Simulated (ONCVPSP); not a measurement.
# LDA (Perdew-Wang 92) ONCV dataset for Pb (Z = 82), scalar-relativistic all-electron reference.

lead, optimised norm-conserving Vanderbilt (ONCV), made with ONCVPSP 4.0.1 (LDA (Perdew-Wang 92), scalar-relativistic). Core [Xe] 4f14 5d10, reference 6s2 6p2. Waves: 6s: rc 1.55 bohr, ncon 4, nbas 9, qcut 5.3 1/bohr, local; 6p: rc 2.05 bohr, ncon 5, nbas 8, qcut 4 1/bohr, 3 projectors, debl 0.8 Ha. Local part: the s channel. Core correction: none.

All-electron outer shells of the reference configuration (LDA (PZ), scalar-relativistic, ld1.x):

```tsv
shell	level (eV)	outermost node (bohr)	outermost maximum (bohr)
5p	-85.96	0.49	0.88
5d	-21.29	0.52	1.07
6s	-12.32	1.01	1.95
6p	-3.71	1.18	2.63
```

Does the generator finish with these settings?

No. ONCVPSP 4.0.1 stopped with "optimize: ERROR ps0norm > uunorm, code will stop": the continuity conditions at rc already need more norm inside rc than the all-electron wave has, so norm conservation cannot be met. It happened in the s channel.

Timing: the ONCVPSP run behind this lasted 0.4 s of wall time on one thread (processor not recorded).
